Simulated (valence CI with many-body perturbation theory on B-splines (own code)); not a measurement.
**A CI+MBPT run for Ac LXVIII**

Calculated by configuration interaction combined with many-body perturbation theory (CI+MBPT): four valence electrons over a frozen Dirac-Fock core [Ar], radial functions for each j: 7 s, 7 p, 8 d, 6 f, 4 g, 1 h, with the one-electron correlation potential Σ1 (screened to all orders), the two-electron term Σ2, the three-electron term Σ3, Breit, model QED; selected single and double excitations, second order for the rest, scaled by the run's own slope (own B-spline code, finite nucleus).

Command, and the settings that its task file holds:

```sh
python run_cv.py task.json out
```

```
atom Ac  Z=89  mass_number=227  rms_radius_fm=5.6697
core [Ar]
valence 3d4
avg = 1
basis = M
beyond = 1
breit = 1
cap = 32000
capref = 2200
cscale = 1
de = 0.0
dress = 0
eps = 2e-08
extrap = 1
h = 0.27
hh = 1
l2 = 3
lcore = 6
maxit = 60
n2 = 5
natural = 1
nlev = 190
nno = [4, 4, 5, 4, 3, 1]
nroot = 40
nsp = [3, 3, 3, 2, 1, 0]
pt2 = 1
qed = 1
rpa = 1
s1 = 1
s2 = 1
s3 = 1
screen = 1
tol = 2e-05
whole = 1
```

It took 22 s on 1 thread of Intel(R) Xeon(R) Processor @ 2.30GHz, with other jobs on the host.

Log. The first blocks belong to the next ion, which gives the ionisation energy. Fields: 2J, parity (1 odd), roots, reference size, generating configurations, candidates as configurations/state functions, variational space P, stored matrix elements, Davidson steps; e2 is the range of second-order energies in hartree. The first line gives the box (bohr), its intervals, the orbitals and the steps of their self-consistent field. Window is the range of levels sought, series limit the energy at which the first omitted orbital would enter, core excitation an estimate of the first excitation out of the core, left out the lowest levels not solved, and shifts from estimates the range by which levels moved from their first estimate, all in cm⁻¹.

```
rmax 1.7 intervals 54 orbitals 59 references ['3d4', '3d3 4s', '3d3 4p'] scf 3 t 0.6
2J=3 par=0 roots 2 ref 41 generators 3 cand 1677/4149 P 1036/2601 nnz 1.9e+06 it 4
2J=3 par=0 roots 2 ref 41 generators 3 cand 663/1589 P 1266/3244 nnz 2.9e+06 it 3
   second order: generators 4 cand 433/946 e2 -0.00001 -0.00000
reference levels 1454, estimated 34, window 4997634 1/cm; series limit 48825354, core excitation 3123521
2J=0 par=0 roots 5 ref 37 generators 4 cand 1132/1944 P 2065/3856 nnz 2.9e+06 it 4
2J=0 par=0 roots 5 ref 37 generators 4 cand 357/624 P 2291/4278 nnz 3.7e+06 it 4
   second order: generators 7 cand 2551/6723 e2 -0.00001 -0.00000
2J=2 par=0 roots 4 ref 93 generators 3 cand 2096/9446 P 1227/6394 nnz 9.8e+06 it 4
2J=2 par=0 roots 4 ref 93 generators 3 cand 1330/5642 P 2153/10635 nnz 2.5e+07 it 4
   second order: generators 3 cand 404/1401 e2 -0.00001 -0.00000
2J=8 par=0 roots 7 ref 121 generators 4 cand 2262/16375 P 768/6399 nnz 9.9e+06 it 5
2J=8 par=0 roots 7 ref 121 generators 4 cand 1805/12597 P 2311/17263 nnz 6.5e+07 it 7
   second order: generators 4 cand 262/1733 e2 -0.00001 -0.00000
2J=4 par=0 roots 8 ref 133 generators 4 cand 2296/15011 P 845/6398 nnz 9.6e+06 it 4
2J=4 par=0 roots 8 ref 133 generators 4 cand 1787/11242 P 2398/16302 nnz 5.6e+07 it 5
   second order: generators 4 cand 234/1338 e2 -0.00001 -0.00000
2J=6 par=0 roots 6 ref 136 generators 3 cand 2308/16999 P 737/6386 nnz 1e+07 it 4
2J=6 par=0 roots 6 ref 136 generators 3 cand 1870/13249 P 2197/17301 nnz 6.6e+07 it 5
   second order: generators 3 cand 410/2334 e2 -0.00001 -0.00001
2J=10 par=0 roots 2 ref 88 generators 2 cand 2095/13258 P 813/6398 nnz 1.1e+07 it 4
2J=10 par=0 roots 2 ref 88 generators 2 cand 1611/9441 P 1794/13086 nnz 4.1e+07 it 4
   second order: generators 2 cand 630/2753 e2 -0.00002 -0.00001
2J=12 par=0 roots 2 ref 56 generators 2 cand 1762/9402 P 1092/6393 nnz 1.1e+07 it 4
2J=12 par=0 roots 2 ref 56 generators 2 cand 1097/5563 P 1865/10426 nnz 2.6e+07 it 4
   second order: generators 2 cand 324/1530 e2 -0.00001 -0.00001
left out: unestimated 24699956, estimated none, shifts from estimates -352 to 22
operators 1.0
```

The Davidson iterations converged.

No measured spectrum was set against this ion. As an estimate, large intervals hold to a few tenths of a per cent, small ones and those within an open d or f shell to about a per cent. Excitations out of the core, of the other parity, are not computed and may begin above about 310 eV (a cautious bound); beyond it only levels of the ground parity were kept, without lifetimes. Only levels of the ground parity were solved; by the run's estimate the other parity begins above the list, which can be wrong where configurations are misplaced.

| Item | Value |
| --- | --- |
| Valence energy | -1208.047 hartree |
| Ionisation energy | 7950.9 eV (NIST: 7950 ± 40 eV (theoretical)) |
| Reference configurations for the orbitals | 3d4, 3d3 4s, 3d3 4p |
| Radial orbitals | 59 |
| Box radius | 1.685 bohr |
| Largest variational space | 17301 |
| Lowest levels | (3d3/2^4) J=0 0, (3d3/2^3 3d5/2) J=1 1313800, (3d3/2^3 3d5/2) J=4 1425400, (3d3/2^3 3d5/2) J=2 1476000, (3d3/2^3 3d5/2) J=3 1506200, (3d3/2^2 3d5/2^2) J=2 [a] 2708600, (3d3/2^2 3d5/2^2) J=0 [a] 2715800, (3d3/2^2 3d5/2^2) J=4 [a] 2737700, (3d3/2^2 3d5/2^2) J=3 [a] 2763200, (3d3/2^2 3d5/2^2) J=5 2786800, (3d3/2^2 3d5/2^2) J=6 2810000, (3d3/2^2 3d5/2^2) J=1 2860300, (3d3/2^2 3d5/2^2) J=3 [b] 2874800, (3d3/2^2 3d5/2^2) J=4 [b] 2882100 cm⁻¹ |

Levels are named by their leading jj configuration (3d3/2^4 stands for four electrons in 3d with j = 3/2), which in mixed levels can hold well under half, so a name can repeat and another be missing. Letters in brackets count levels of one name in rising energy.
